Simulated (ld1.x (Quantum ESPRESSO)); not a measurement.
Pseudopotential generation for K (Z = 19): TM, PBE, scalar-relativistic.

ld1.x (Quantum ESPRESSO) 7.5 was run on this input:

```
&input
   title='K', zed=19., rel=1, dft='PBE', iswitch=3,
   config='[Ar] 3d-2 4s1 4p0',
   nld=3, rlderiv=4.40, eminld=-2.0, emaxld=5.0, deld=0.02
 /
 &inputp
   pseudotype=2, tm=.true., lloc=1,
   nlcc=.true., rcore=3.45,
   file_pseudopw='K.UPF', file_wfcaegen='ae.wfc', file_wfcncgen='nc.wfc', file_beta='beta', file_chi='chi'
 /
3
4S  1  0   1.00   0.00  4.00  4.00  0.0
3D  3  2  -2.00   0.20  3.65  3.65  0.0
4P  2  1   0.00   0.00  4.05  4.05  0.0
 &test
   configts(1)='4s1 4p0'
 /
```

Command:

```bash
ld1.x < K.in > K.out
```

The program printed (shortened: banner, matrices, multipoles, cross overlaps and the repeated all-electron block are left out):

```
Program LD1 v.7.5
     --------------------------- All-electron run ----------------------------

     K
     scalar relativistic calculation

     atomic number is 19.00
     dft =PBE   lsd =0 sic =0 latt =0  beta=0.20 tr2=1.0E-14
     Exchange-correlation= PBE
                           (   1   4   3   4   0   0   0)
     mesh =1165 r(mesh) = 100.03909 a.u. xmin = -7.00 dx = 0.01250
     1 Ry =  13.60569312 eV, c = 137.03599908

     n l     nl                  e(Ry)          e(Ha)          e(eV)
     1 0     1S 1( 2.00)      -258.8808      -129.4404     -3522.2524
     2 0     2S 1( 2.00)       -25.9748       -12.9874      -353.4056
     2 1     2P 1( 6.00)       -20.5884       -10.2942      -280.1191
     3 0     3S 1( 2.00)        -2.5976        -1.2988       -35.3428
     3 1     3P 1( 6.00)        -1.3828        -0.6914       -18.8133
     4 0     4S 1( 1.00)        -0.1704        -0.0852        -2.3190
     4 1     4P 1( 0.00)        -0.0591        -0.0296        -0.8045

     final scf error:  5.6E-15 reached in  24 iterations

     Etot =   -1204.175386 Ry,    -602.087693 Ha,  -16383.640768 eV

     Ekin =    1211.394882 Ry,     605.697441 Ha,   16481.867017 eV
     Encl =   -2865.721864 Ry,   -1432.860932 Ha,  -38990.132255 eV
     Eh   =     516.863059 Ry,     258.431529 Ha,    7032.280166 eV
     Exc  =     -66.711463 Ry,     -33.355732 Ha,    -907.655696 eV

     normalization and overlap integrals

     s(1S/1S) =  1.000000  <r> =   0.0811  <r2> =    0.0088  r(max) =   0.0533
     s(2S/2S) =  1.000000  <r> =   0.3876  <r2> =    0.1781  r(max) =   0.3184
     s(2P/2P) =  1.000000  <r> =   0.3506  <r2> =    0.1524  r(max) =   0.2640
     s(3S/3S) =  1.000000  <r> =   1.2687  <r2> =    1.8646  r(max) =   1.0839
     s(3P/3P) =  1.000000  <r> =   1.4349  <r2> =    2.4503  r(max) =   1.1538
     s(4S/4S) =  1.000000  <r> =   5.0068  <r2> =   29.0044  r(max) =   4.1810
     s(4P/4P) =  1.000000  <r> =   7.1301  <r2> =   59.2675  r(max) =   5.7148

     ------------------------ End of All-electron run ------------------------

     --------------------- Generating NC pseudopotential ---------------------

      Generating local pot.: lloc=1, matching radius rcloc =   4.0500

      Computing core charge for nlcc:

       r > 3.47 : true rho core
       r < 3.47 : rho core = a sin(br)/r    a=   0.09  b=   0.81

      Integrated core pseudo-charge :   0.47

      Wfc   4S  rcut= 3.977  Using Troullier-Martins method

      Wfc   3D  rcut= 3.690  Using Troullier-Martins method

     ------------------- End of pseudopotential generation -------------------

     Computing logarithmic derivative in   4.42305
     Computing logarithmic derivative in   4.42305
     Computing the partial wave expansion
     R is outside the sphere for l=    0 j= 0.00
       no projector for channel:   1
     R is outside the sphere for l=    2 j= 0.00

     ---------------------- Testing the pseudopotential ----------------------

     K
     scalar relativistic calculation

     atomic number is 19.00   valence charge is  1.00
     dft =PBE   lsd =0 sic =0 latt =0  beta=0.20 tr2=1.0E-14
     mesh =1165 r(mesh) = 100.03909 xmin = -7.00 dx = 0.01250

     n l     nl             e AE (Ry)        e PS (Ry)    De AE-PS (Ry)
     1 0     4S   1( 1.00)       -0.17044       -0.17044        0.00000
     2 1     4P   1( 0.00)       -0.05913       -0.05913        0.00000

     eps = 1.5E-15  iter =  3

     Etot =   -1204.175386 Ry,    -602.087693 Ha,  -16383.640768 eV
     Etotps =    -0.438232 Ry,      -0.219116 Ha,      -5.962453 eV

     Ekin =       0.096894 Ry,       0.048447 Ha,       1.318312 eV
     Encl =      -0.363381 Ry,      -0.181690 Ha,      -4.944047 eV
     Ehrt =       0.180351 Ry,       0.090176 Ha,       2.453805 eV
     Ecxc =      -0.330003 Ry,      -0.165001 Ha,      -4.489918 eV
     (Ecc =      -0.125859 Ry,      -0.062929 Ha,      -1.712398 eV)
     Epseu=      -0.022094 Ry,      -0.011047 Ha,      -0.300605 eV

     ---------------------- End of pseudopotential test ----------------------
```

Generation and configuration tests took about 0.5 s on one core of a shared server CPU.

Transferability test of the new file with ld1.x, input:

```
&input
   title='K', zed=19., rel=1, dft='PBE', iswitch=2,
   config='[Ar] 3d-2 4s1 4p0'
 /
 &test
   file_pseudo='K.UPF', nconf=3,
   configts(1)='4s1 4p0',
   configts(2)='4s0.5 4p0',
   configts(3)='4s0 4p1'
 /
```

```bash
ld1.x < K.test.in > K.test.out
```

Pseudopotential blocks of its output, shortened (energy terms left out):

```
     ---------------------- Testing the pseudopotential ----------------------

     n l     nl             e AE (Ry)        e PS (Ry)    De AE-PS (Ry)
     1 0     4S   1( 1.00)       -0.17044       -0.17044        0.00000
     2 1     4P   1( 0.00)       -0.05913       -0.05913        0.00000

     eps = 9.7E-16  iter =  3

     Etot =   -1204.175386 Ry,    -602.087693 Ha,  -16383.640768 eV
     Etotps =    -0.438232 Ry,      -0.219116 Ha,      -5.962453 eV

     ---------------------- End of pseudopotential test ----------------------

          ---------------------- Testing the pseudopotential ----------------------

     n l     nl             e AE (Ry)        e PS (Ry)    De AE-PS (Ry)
     1 0     4S   1( 0.50)       -0.31483       -0.31075       -0.00408
     2 1     4P   1( 0.00)       -0.17550       -0.17336       -0.00214

     eps = 6.5E-15  iter =  7

     Etot =   -1204.054743 Ry,    -602.027371 Ha,  -16381.999332 eV
     Etotps =    -0.318391 Ry,      -0.159196 Ha,      -4.331934 eV
     dEtot_ae =       0.120643 Ry
     dEtot_ps =       0.119841 Ry,   Delta E=       0.000802 Ry

     ---------------------- End of pseudopotential test ----------------------

          ---------------------- Testing the pseudopotential ----------------------

     n l     nl             e AE (Ry)        e PS (Ry)    De AE-PS (Ry)
     1 0     4S   1( 0.00)       -0.21941       -0.21527       -0.00414
     2 1     4P   1( 1.00)       -0.10196       -0.10122       -0.00075

     eps = 4.6E-15  iter =  9

     Etot =   -1204.061261 Ry,    -602.030630 Ha,  -16382.088016 eV
     Etotps =    -0.325604 Ry,      -0.162802 Ha,      -4.430065 eV
     dEtot_ae =       0.114125 Ry
     dEtot_ps =       0.112628 Ry,   Delta E=       0.001497 Ry

     ---------------------- End of pseudopotential test ----------------------
```
